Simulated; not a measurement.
Program: an electronic-structure code. Geometries: PBE0-D4/def2-TZVP. ΔE: electronic, gas phase. CCSD(T)/CBS adds triple-zeta CCSD(T) − MP2 to the extrapolated MP2 energy (def2 sets, frozen cores). This one scheme is used for every species. DFT in def2-TZVPP. Each species was taken in one conformer, which may not be the lowest.

`C[SiH2][AlH][OH]` + `OCO` → `C[SiH2]OCO` + `[OH][AlH2]`  (cleavage of the Si–Al bond)

(1) Is it downhill or uphill in electronic energy at CCSD(T)/CBS, and by how much? (An estimate is asked.)

(2) What do these levels give: PBE-D4, r2SCAN-D4, PBE0-D4, ωB97X-V, B2PLYP, PBE, r2SCAN, MP2/def2-TZVPP, SCS-MP2/def2-TZVPP, HF/def2-QZVPP, SCS-MP2/def2-QZVPP, MP2/CBS(def2)? (Best estimate.)

Largest T1 diagnostic among the species: 0.012.

## Answers

(1) The calculation gave: Downhill: ΔE = -21.4 kcal/mol.

(2) The calculation gave: PBE-D4 -15.7, r2SCAN-D4 -20.6, PBE0-D4 -17.3, ωB97X-V -21.5, B2PLYP -22.4, PBE -15.3, r2SCAN -20.5, MP2/def2-TZVPP -23.5, SCS-MP2/def2-TZVPP -24.1, HF/def2-QZVPP -26.5, SCS-MP2/def2-QZVPP -24.2, MP2/CBS(def2) -23.6 kcal/mol.

In def2-TZVPP, CCSD(T) changes the Hartree–Fock value by +4.7 kcal/mol (the triples alone add +0.5 kcal/mol) and MP2 changes it by +2.5 kcal/mol. From PBE to PBE0 (25 % exact exchange), in def2-TZVPP and without D4, ΔE moves by −1.7 kcal/mol.

Wall-clock times of runs on species here (5 to 13 atoms): PBE-D4/def2-TZVPP single point (4 runs), 0.7 to 2.8 s each; CCSD(T)/def2-TZVPP single point (4 runs), 2.9 s to 3.8 min each. They ran on 2 to 4 threads of various AMD EPYC, Arm Neoverse and Intel Xeon processors (where recorded). Some hosts were shared, and the program was a development build.
